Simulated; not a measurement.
```yaml
crystal:
  periodic: [false, false, false]
  atoms:
    - {symbol: Al, position_ang: [-0.001766, 0.014799, -0.814601]}
    - {symbol: C, position_ang: [0.004756, -0.022777, 1.352428]}
    - {symbol: O, position_ang: [0.005387, -0.044763, 2.476401]}
    - {symbol: F, position_ang: [1.644933, 0.024322, -1.012633]}
    - {symbol: F, position_ang: [-0.832609, 1.441006, -0.978428]}
    - {symbol: F, position_ang: [-0.820692, -1.412588, -1.023158]}
basis:
  gaussian: {orbitals: def2-SVPD}
hamiltonian: {xc: {name: wB97X-V}}
output: {forces: true}
```

```sh
$ dft run in.yaml --threads 4 --pin off --events-out ev --progress --plain --max-ram 3916MiB
```

Output, abridged:

```
Functional definition: wB97X-V
1147 factors; their error is unknown
420 factors; integrals over basis functions are off by at most 2.2e-5 eV
mean field evaluation 1: about -17815.8823 eV, gradient 6.4e1 eV
mean field evaluation 2: about -17812.2948 eV, gradient 8.4e1 eV
mean field evaluation 4: about -17822.7459 eV, gradient 3.1e0 eV
mean field evaluation 8: about -17822.7660 eV, gradient 3.5e-2 eV
mean field evaluation 16: about -17822.8154 eV, gradient 1.8e-5 eV
mean field -17822.81536558 eV, -654.9763839468 hartree, gradient 1.8e-5 eV, S^2 0.000000; 0 other end points of the search recorded, 0 dependent functions left out
reference -17822.81536288 eV, -654.9763838477 hartree; 27, 27 occupied and 109, 109 virtual orbitals, 1147 factors
Total energy: -17822.81536288 eV, -654.9763838477 hartree
Atom 0 at    -0.001766     0.014799    -0.814601 Å, force    -0.001992    -0.000311    -0.075275 eV/Å
Atom 1 at     0.004756    -0.022777     1.352428 Å, force    -0.000010    -0.014618     0.730081 eV/Å
Atom 2 at     0.005387    -0.044763     2.476401 Å, force     0.001041     0.010609    -0.478473 eV/Å
Atom 3 at     1.644933     0.024322    -1.012633 Å, force     0.443450     0.003413    -0.060206 eV/Å
Atom 4 at    -0.832609     1.441006    -0.978428 Å, force    -0.222692     0.383306    -0.051420 eV/Å
Atom 5 at    -0.820692    -1.412588    -1.023158 Å, force    -0.219797    -0.382399    -0.064707 eV/Å
Dipole moment:     0.002701    -0.011559     0.706614 e Å
```

Hardware: 4 threads of Intel Xeon on a shared host. Wall time 3.9 s.
